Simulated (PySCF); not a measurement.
An unknown is described by computed data only.

Formula: C3H12OSi2.

| Quantity | Value |
| --- | --- |
| NMR, other nuclei | isotropic shieldings of nuclei other than C and H, by class: 291 (1 O), 338 (1 Si), 404 (1 Si) ppm [GIAO KT2/pcSseg-1] |
| Polarisability | 92.2 au [PBE0/def2-SVPD] |
| 1H NMR | chemical shifts (computed TMS as zero) by class: 5.16 (3 H), 0.12 (9 H) ppm [GIAO KT2/pcSseg-1] |
| Dipole | 1.09 D [PBE0/def2-SVPD] |
| Rotational structure | rotational constants A, B, C: 3.031, 1.296, 1.294 GHz [PBE0-D3(BJ)/def2-SVP] |
| Triplet | lowest triplet excitation (Tamm–Dancoff): 6.79 eV [TDA PBE0/def2-SVPD] |
| UV, first state | lowest singlet excitation: 7.05 eV (176 nm, f = 0.011) [TDDFT PBE0/def2-SVPD] |
| Valence photoelectron | vertical ionisation energy: 9.83 eV [ΔSCF PBE0/def2-SVPD] |
| 13C NMR | chemical shifts (computed TMS as zero) by class: 1.1 (3 C) ppm [GIAO KT2/pcSseg-1] |

The electronic properties come from PySCF, for the isolated species, density fitting. Levels stand in brackets. Isolated species at its PBE0-D3(BJ)/def2-SVP geometry, gas phase. Each NMR value is the plain mean over a class of atoms that symmetry, rotation or inversion makes alike.

**Question.** Propose a structure and show how it fits.

**Answer.** Numbering: `[CH3:1][Si:2]([CH3:3])([CH3:4])[O:5][SiH3:6]`. Its formula, C3H12OSi2, gives 0 degrees of unsaturation, so no ring and no π bond. 3 carbons fall into 1 class: Si-methyl carbon [C1/C3/C4] (1.1 ppm, 3 C). Hydrogen classes from least to most shielded: 3 H on an oxygen-bound silicon, Si6 (5.16 ppm), 9 H on 3 Si-methyl carbons, C1/C3/C4 (0.12 ppm). The other shieldings belong to: 291 ppm, siloxane oxygen [O5]; 338 ppm, oxygen-bound silicon [Si2]; 404 ppm, oxygen-bound silicon [Si6]. The first electron is taken from the HOMO, whose largest Löwdin shares are 0.27 on the siloxane oxygen, 0.18 on an Si-methyl carbon, 0.13 on an Si-methyl carbon and 0.12 on an oxygen-bound silicon. By its constants the optimised geometry is a nearly prolate symmetric top. Structure: `C[Si](O[SiH3])(C)C`. Computed isomers that give other values at the same levels: `CO[C@@H]([SiH3])C[SiH3]` (smallest rotational constant: 1.010 GHz; this holds for the one conformer computed); `CC[Si@H]([SiH3])OC` (rotational constant A: 2.537 GHz; this holds for the one conformer computed); `CCO[Si@H](C)[SiH3]` (rotational constant A: 3.317 GHz; this holds for the one conformer computed). The assignments are read from this structure; whether some other isomer fits the data as well wasn't checked.

Shape of the structure used: `[CH3:1][Si:2]([CH3:3])([CH3:4])[O:5][SiH3:6]`: C1–Si2–O5–Si6 -66°.

Wall time of the runs with 18 atoms in the input: KT2/pcSseg-1 NMR shielding, 33 s; PBE0-D3(BJ)/def2-SVP geometry optimisation (4 runs), 1.7 to 3.7 min each; TDDFT PBE0/def2-SVPD, 4.2 min. They ran on one thread (processor not recorded). This isn't a like-for-like benchmark.
